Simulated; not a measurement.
Results of a calculation; reference values are marked as such.
Correlation energies from several functionals, in hartree. Species: Ar3+ [Ne] 3s2 3p3; Au+ [Xe] 4f14 5d10; Tc [Kr] 4d5 5s2; Sr [Kr] 5s2. Level of theory: non-relativistic Kohn-Sham, exchange-only B88, spin-polarised, spherical densities, point nucleus (a radial shooting solver on a logarithmic mesh with Libxc functionals). Every spin shell is full or empty, so the densities are truly spherical. Functionals are evaluated on that one density, not self-consistently.

functional      Ar3+      Au+       Tc       Sr
PW92         -1.2297  -8.1711  -3.9336  -3.4394
VWN5         -1.2361  -8.2046  -3.9516  -3.4545
PZ           -1.2231  -8.1773  -3.9259  -3.4378
PBE         -0.56374  -4.8127  -2.1425  -1.8465
PBEsol      -0.66336  -5.3844  -2.4407  -2.1116
LYP         -0.62037  -4.2617  -2.0757  -1.8341
P86         -0.64529  -5.4018  -2.4412  -2.1103
PW91        -0.62556  -5.1617  -2.3218  -2.0035
AM05         -1.1154  -7.6996  -3.6508  -3.1789
OP (B88)    -0.59334  -4.1826  -2.0001  -1.7650
revTPSS     -0.58346  -4.8501  -2.1748  -1.8807
SCAN        -0.56406  -4.8452  -2.1577  -1.8548
Tao-Mo      -0.51793  -4.7051  -2.0599  -1.7664

Cost: 4 timed runs behind this took 0.1 to 0.24 s of wall time each, on one thread (processor not recorded).
